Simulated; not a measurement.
Q: Coulomb parameter of the 6d shell of the bohrium ion Bh2+ in the model configuration [Rn] 5f14 6d3.5 7s1.5, as a second difference U = [E(n + 0.25) + E(n - 0.25) - 2 E(n)] / (0.25)^2 with all orbitals relaxed. "Bare": the charge of the atom changes with n. "Screened": the 7s shell takes up the change at fixed total charge, which measures U(6d,6d) + U(7s,7s) - 2 U(6d,7s). All-electron calculation, Dirac Kohn-Sham, PBE, spin-unpolarised, spherical densities, point nucleus; open shells are shared between the two j in proportion to 2j + 1. Program: a radial shooting solver on a logarithmic mesh with Libxc functionals. Estimate both.

A: U(bare) = 10.254 eV, U(screened by 7s) = 0.412 eV.

Timing: 5 timed runs behind this took 0.18 s of wall time each, on one thread (processor not recorded).
